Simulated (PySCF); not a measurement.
A structure optimised at PBE-D3(BJ)/def2-SVP, used in a PySCF frequency run:

```
C
C 1 1.3600
O 2 1.3842 1 99.08
H 2 1.1010 1 140.03 3 -179.50
C 3 1.4751 2 86.56 4 -179.54
H 5 1.1099 3 110.40 2 -119.57
H 5 1.1099 6 110.50 3 122.39
C 1 1.4875 2 139.16 4 5.71
H 8 1.1099 1 112.51 2 -138.22
H 8 1.1112 9 109.05 1 -121.62
C 8 1.5275 9 108.26 10 -118.08
O 11 1.2126 8 124.83 9 -10.56
H 11 1.1343 12 121.74 8 176.31
```
Charge 0, spin multiplicity 1.

**Question.** Write its SMILES and formula.

**Answer.** O=CCC1=COC1, C₅H₆O₂

**Question.** What are its rotational constants (standard atomic weights)?

**Answer.** 7.2850, 1.4782, 1.3568 GHz
